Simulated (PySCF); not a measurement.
Species: CoCp(PH3)2, C5H11CoP2 (singlet state).
Z-matrix (Å and degrees, PBE0-D3(BJ)/def2-SVP geometry), rows numbered from 1:
```
Co
C   1  2.0391
C   2  1.4234  1   71.99
C   3  1.4194  1   68.04  2   119.72
C   4  1.4420  1   70.59  3   118.57
C   5  1.4075  1   70.42  4   119.25
H   2  1.0904  1  126.29  3   121.29
H   3  1.0882  1  127.68  2  -120.00
H   4  1.0903  1  126.36  3  -121.42
H   5  1.0891  1  126.45  4  -119.18
H   6  1.0888  1  126.70  2   119.28
P   1  2.0888  2  165.04  3    13.00
H  12  1.4303  1  120.45  2    76.76
H  12  1.4343  1  122.51  2   -42.04
H  12  1.4276  1  121.44  2  -162.75
P   1  2.0879  2   97.29  3  -132.11
H  16  1.4278  1  121.57  2  -171.45
H  16  1.4342  1  122.51  2    67.59
H  16  1.4301  1  120.26  2   -51.05
```

The closed-shell ground state was solved at several levels (PySCF, density fitting, gas phase, non-relativistic).

```tsv
level	basis functions	total energy (Eh)	HOMO (eV)	LUMO (eV)	gap (eV)	dipole (D)
PBE0/pcSseg-1 (pcSseg-2 on Co)	261	-2261.8728	-4.63	-0.30	4.33	1.83
B3LYP/pcSseg-1 (pcSseg-2 on Co)	261	-2262.6873	-4.41	-0.62	3.79	1.72
B3LYP/def2-SVPD	270	-2262.1842	-4.49	-0.79	3.70	1.53
```

Question: What might PBE/pcSseg-1 (pcSseg-2 on Co) (261 basis functions) give for the same quantities?

Answer: Total energy -2261.8491 Eh, HOMO -3.55 eV, LUMO -1.81 eV, gap 1.74 eV, dipole 1.38 D.

Question: Over all these levels, which gives the widest orbital gap and which the narrowest?

Answer: PBE0/pcSseg-1 (pcSseg-2 on Co) (global hybrid, 25 % exact exchange) has the widest, 4.33 eV, and PBE/pcSseg-1 (pcSseg-2 on Co) (GGA) the narrowest, 1.74 eV. The two share the basis. From the narrowest to the widest the HOMO moves by -1.08 eV and the LUMO by +1.51 eV.

Question: In the pcSseg-1 (pcSseg-2 on Co) basis, how does the gap go with the fixed share of exact exchange?

Answer: PBE (0 %) 1.74 eV; B3LYP (20 %) 3.79 eV; PBE0 (25 %) 4.33 eV. Each rise in the share widens the gap here.

Question: How far do the dipole and the HOMO energy spread over the levels?

Answer: The dipole runs from 1.38 to 1.83 D (mean 1.61 D) and the HOMO from -4.63 to -3.55 eV.

Wall time of the runs with 19 atoms in the input: B3LYP/pcSseg-1 Co:pcSseg-2 NMR shielding, 46 s; PBE0/pcSseg-1 Co:pcSseg-2 NMR shielding, 59 s; PBE/pcSseg-1 Co:pcSseg-2 NMR shielding, 94 s; TDDFT B3LYP/def2-SVPD, 1.8 min. They ran on 2 threads of AMD EPYC 7B13. Each time covers all that its run computed. The hosts were shared, so the times are rough.
